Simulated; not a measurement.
Reactions of `BCC1CO1`.

Gas-phase electronic energies from the program, PBE0-D4/def2-TZVP geometries. CBS: MP2 limit from def2 TZ/QZ plus the TZ coupled-cluster correction, frozen cores. This one scheme is used for every species. DFT in def2-TZVPP. For Ge outer-core shells are correlated without core-valence functions, which leaves a few kJ/mol of doubt a bond. Scalar relativity is left out up to krypton. Each species was taken in one conformer, which may not be the lowest. Close contacts that the SMILES don't draw, and that count in the energies: S···B 2.14 Å in `BCSBO`.

| reaction | ωB97X-V (kJ/mol) | ωB97M-V (kJ/mol) | CCSD(T)/CBS(def2) (kJ/mol) |
| --- | --- | --- | --- |
| `BCC1CO1` + `OBS` → `BCSBO` + `C1CO1` | 6 | 0 | 0 |
| `BCC1CO1` + `BCl` → `BCBCl` + `C1CO1` | -51 | -54 | -52 |
| `BCC1CO1` + H₂ → `CC1CO1` + BH₃ | -15 | -13 | -14 |
| `BCC1CO1` + `O[SiH]([SiH3])Cl` → `BO[SiH]([SiH3])Cl` + `CC1CO1` | -133 | -133 | -134 |
| `BCC1CO1` + `CCO` → `BOCC` + `CC1CO1` | -152 | -153 | -153 |
| `BCC1CO1` + `N=CCl` → `B/N=C\Cl` + `CC1CO1` | -117 | -120 | -118 |
| `BCC1CO1` + `N[SiH2]F` → `BN[SiH2]F` + `CC1CO1` | -130 | -132 | -132 |
| `BCC1CO1` + `[SiH3]S` → `[SiH3]SC1CO1` + `BC` | 12 | 11 | 12 |
| `BCC1CO1` + `FCF` → `FC(F)C1CO1` + `BC` | -18 | -19 | -15 |
| `BCC1CO1` + `O=[C](O)[GeH3]` → `BO[C](=O)[GeH3]` + `CC1CO1` | -106 | -106 | -109 |

Largest T1 diagnostic: 0.015, for `BO[C](=O)[GeH3]`.

Wall-clock times of runs on species here (2 to 12 atoms): PBE0-D4/def2-TZVPP single point (24 runs), 0.05 to 6.5 s each; PBE0-D4/def2-TZVP vibrational analysis (20 runs), 0.15 s to 5.8 min each. They ran on 2 to 4 threads of various AMD EPYC, Arm Neoverse and Intel Xeon processors (where recorded). Some hosts were shared, and the program was a development build.
